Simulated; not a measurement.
The numbers below are computed, except where a source is named.
All-electron atom: the curium ion Cm15+ in [Hg] 5f1.

Level of theory: non-relativistic Kohn-Sham, PBE, spin-polarised, spherical densities, point nucleus; open shells are filled with parallel spins first (spin-orbit coupling, left out, can overturn this in heavy ions); relativity is left out, which matters for an element this heavy (a radial shooting solver on a logarithmic mesh with Libxc functionals).

Energy parts (eV):
part                       energy
total                  -771020.88
kinetic                 770887.26
electron-nucleus      -1806365.19
Hartree                 276861.69
exchange-correlation    -12404.63

Orbitals (lengths in bohr, moments of r in powers of bohr; <r^-3> diverges for s and p1/2):
| orbital | occ. | eigenvalue (eV) | <r^-3> |
|---|---|---|---|
| 1s down | 1 | -110025.9 | - |
| 1s up | 1 | -110025.9 | - |
| 2s up | 1 | -19480.09 | - |
| 2s down | 1 | -19480.07 | - |
| 2p up | 3 | -18883.35 | 32140 |
| 2p down | 3 | -18883.34 | 32140 |
| 3s up | 1 | -5186.499 | - |
| 3s down | 1 | -5186.232 | - |
| 3p up | 3 | -4892.106 | 7346 |
| 3p down | 3 | -4891.861 | 7346 |
| 3d up | 5 | -4342.077 | 1343 |
| 3d down | 5 | -4341.897 | 1343 |
| 4s up | 1 | -1540.786 | - |
| 4s down | 1 | -1540.688 | - |
| 4p up | 3 | -1402.771 | 1942 |
| 4p down | 3 | -1402.666 | 1942 |
| 4d up | 5 | -1144.972 | 328.4 |
| 4d down | 5 | -1144.844 | 328.4 |
| 4f up | 7 | -786.6322 | 86.86 |
| 4f down | 7 | -786.4267 | 86.85 |
| 5s up | 1 | -542.0323 | - |
| 5s down | 1 | -541.1406 | - |
| 5p up | 3 | -485.8266 | 509.1 |
| 5p down | 3 | -484.9043 | 510.0 |
| 5d up | 5 | -385.5213 | 76.28 |
| 5d down | 5 | -384.5476 | 76.42 |
| 5f up | 1 | -262.1997 | 15.22 |
| 5f down | 0 | -261.1953 | 15.23 |
| 6s up | 1 | -255.9884 | - |
| 6s down | 1 | -255.2909 | - |

The highest occupied level is 6s down at -255.29 eV. The configuration is held as typed, so some empty levels lie below it. Virial ratio -V/T = 2.00017. Summed over all electrons, <r^2> = 20.17 bohr^2, which gives a Langevin (diamagnetic) susceptibility term of -16 x 10^-6 cm^3/mol. The spin density at the nucleus is -0.3781 e/bohr^3 (1s 0.0061, 2s -0.1062, 3s -0.2533, 4s -0.0006, 5s -0.9250, 6s 0.9011). For comparison, the ionisation energy in NIST's Atomic Spectra Database is 272 eV (theoretical). In exact Kohn-Sham theory the highest level is minus the ionisation energy, but local and semilocal functionals leave it too shallow, through self-interaction and a potential that decays too fast; potentials with the right tail come closer. Spin moment in Bohr magnetons: 1. The density falls to 0.001 e/bohr^3 at r = 2.35 bohr.

Cost: the run behind this took 0.26 s of wall time on one thread (processor not recorded).
